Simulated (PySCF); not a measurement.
The vertical singlet excitations below were computed for one of the candidates. Theory: PySCF 2.14.0, density-fitted response routines, TDDFT CAM-B3LYP/def2-SVPD, vertical, gas phase, core orbitals frozen in the response. Geometries: GFN2-xTB, one conformer each.

| state | E (eV) | f | main configurations (H = HOMO, L = LUMO) |
| --- | --- | --- | --- |
| S1 | 5.55 | 0.090 | H→L (90%) |
| S2 | 5.59 | 0.0020 | H→L+3 (55%), H→L+1 (17%), H→L+2 (8%) |
| S3 | 5.96 | 0.034 | H→L+1 (57%), H→L+2 (28%) |
| S4 | 6.21 | 0.0058 | H→L+4 (31%), H→L+2 (27%), H→L+3 (9%) |
| S5 | 6.49 | 0.064 | H-1→L (80%) |
| S6 | 6.66 | 0.0046 | H→L+4 (28%), H→L+2 (27%), H→L+1 (11%) |
| S7 | 6.90 | 0.0065 | H-1→L+3 (35%), H-1→L+1 (26%), H→L+5 (10%) |
| S8 | 7.01 | 0.027 | H→L+5 (38%), H-1→L+2 (26%) |

Orbital energies (eV): HOMO-3 -10.29, HOMO-2 -9.85, HOMO-1 -9.10, HOMO -7.93, LUMO 0.60, LUMO+1 0.89, LUMO+2 1.07.

**Question.** Which candidate is it? All have the formula C5H9ClSSi.
A. `[SiH3]CC(=S)C1(Cl)CC1`
B. `C[C@@H]1CC=C(Cl)S[SiH2]1`
C. `Cl/C(=C(/C)C=C)S[SiH3]`
D. `C=C/C(C)=C(/Cl)S[SiH3]`

**Answer.** B. Its S1, at 5.55 eV, is the highest among the candidates; the nearest of the others has S1 at 4.84 eV. S1 is HOMO→LUMO (90%). Löwdin shares by element: HOMO carbon 39% or more, sulfur 36%, chlorine 9% (atoms not listed hold the other 16%); LUMO carbon 42% or more, silicon 14%, sulfur 10% (atoms not listed hold the other 35%). At the same level the other candidates give, for their lowest levels:
- `C=C/C(C)=C(/Cl)S[SiH3]`: 4.78 eV (f 0.552); 4.85 eV (f 0.001); 5.60 eV (f 0.017); 5.93 eV (f 0.012); 6.33 eV (f 0.000); T1 2.86 eV; HOMO -7.33, LUMO -0.07 eV
- `[SiH3]CC(=S)C1(Cl)CC1`: 2.71 eV (f 0.001); 4.90 eV (f 0.183); 5.92 eV (f 0.090); 6.19 eV (f 0.074); 6.25 eV (f 0.028); T1 2.32 eV; HOMO -7.80, LUMO -1.01 eV
- `C=C/C(C)=C(\Cl)S[SiH3]`: 4.84 eV (f 0.505); 4.85 eV (f 0.208); 5.55 eV (f 0.018); 6.05 eV (f 0.007); 6.32 eV (f 0.002); T1 2.84 eV; HOMO -7.30, LUMO -0.09 eV
Triplets come from the Tamm–Dancoff approximation.

Run times: 4 timed runs behind this (TDDFT CAM-B3LYP/def2-SVPD; inputs of 17 atoms) took 2.3 to 2.5 min of wall time each, on one thread of Arm Neoverse N1. The hosts were shared, so the times are rough.
